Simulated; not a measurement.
The gradient vanishes at this geometry of H3OSi (point group Cs).

```xyz
5

O      1.6071    -0.0823    -0.1118
Si    -0.0348     0.0259    -0.0662
H     -0.5767     1.4173    -0.1828
H     -0.2435    -0.4586     1.3583
H     -0.7522    -0.9023    -0.9974
```
Charge 0, spin multiplicity 2.

Question: A frequency calculation with PBE-D3(BJ)/def2-TZVP, unrestricted as run follows. What does it show?

Answer: Minimum. Harmonic wavenumbers (cm⁻¹): 472, 542, 787, 794, 849, 956, 2016, 2140, 2142. The finite-difference Hessian keeps the D3 coordination weights fixed. At this point <S²> = 0.75.
